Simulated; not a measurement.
PBE-D3(BJ) against PBE0-D3(BJ) for C2H8NSi (charge +1), multiplicity 1. Each level is taken at its own relaxed geometries (where no basis is named, def2-TZVP; DFT functionals carry a dispersion term only where D3 is named).

The structure compared is the lowest at PBE0-D3(BJ) among those that both levels reach and that pass the checks made (modes over 15 cm⁻¹, clear bonding, no singlet with degenerate open orbitals and, where defined, T1 under 0.022 for singlets or 0.03 for open shells and <S²> within 0.1 of the pure value). Its geometry at PBE0-D3(BJ):

```xyz
12

N      0.8969     2.2038    -0.0734
C      0.3699    -0.7955     0.0990
C     -0.9581    -1.5211     0.3738
Si     0.1084     0.8649    -0.6115
H      1.5798     2.2022     0.6729
H      0.7525     3.1260    -0.4650
H      0.9885    -0.7084     0.9973
H      0.9659    -1.3540    -0.6367
H     -0.7450    -2.5323     0.7205
H     -1.5427    -1.0206     1.1468
H     -1.5725    -1.6046    -0.5246
H     -0.8438     1.1397    -1.6989
```
Charge +1, spin multiplicity 1.

```tsv
quantity	PBE-D3(BJ)	PBE0-D3(BJ)	PBE-D3(BJ) − PBE0-D3(BJ)
C/C=[NH+]/[SiH3] (Cs) above CC[SiH]=[NH2+] (C1) (kcal/mol)	6.1	6.2	-0.2
C/[NH+]=C/[SiH3] (Cs) above CC[SiH]=[NH2+] (C1) (kcal/mol)	25.8	27.0	-1.2
C=[Si](C)[NH3+] (Cs) above CC[SiH]=[NH2+] (C1) (kcal/mol)	16.1	18.2	-2.1
C1[NH2+]C[SiH2]1 (Cs) above CC[SiH]=[NH2+] (C1) (kcal/mol)	24.5	23.2	+1.3
mean C–C bond (Å)	1.548	1.538	+0.010
mean C–H bond (Å)	1.100	1.093	+0.007
mean C–Si bond (Å)	1.836	1.825	+0.011
mean N–H bond (Å)	1.020	1.012	+0.009
mean N–Si bond (Å)	1.660	1.644	+0.016
mean Si–H bond (Å)	1.482	1.471	+0.010
highest mode (cm⁻¹)	3540	3651	-111
harmonic zero-point energy (kcal/mol)	61.45	63.35	-1.91
```

Energy differences are electronic, without zero-point terms. The ab initio and DFT runs are restricted. Only some starts were tried; other isomers or loose complexes may lie lower. Modes are matched by rank, not by symmetry. 

PBE0-D3(BJ) is itself an approximate functional, so these are differences between two approximations. Differences are taken before rounding.
Bonds are judged by distance (1.2 times the sum of covalent radii, 1.32 for bridging hydrogen, 1.5 where pieces are held stiffly; atoms across a flat four-ring of two O, N, S or halogen bridges, and doubly bridged s-block atoms, are not joined).
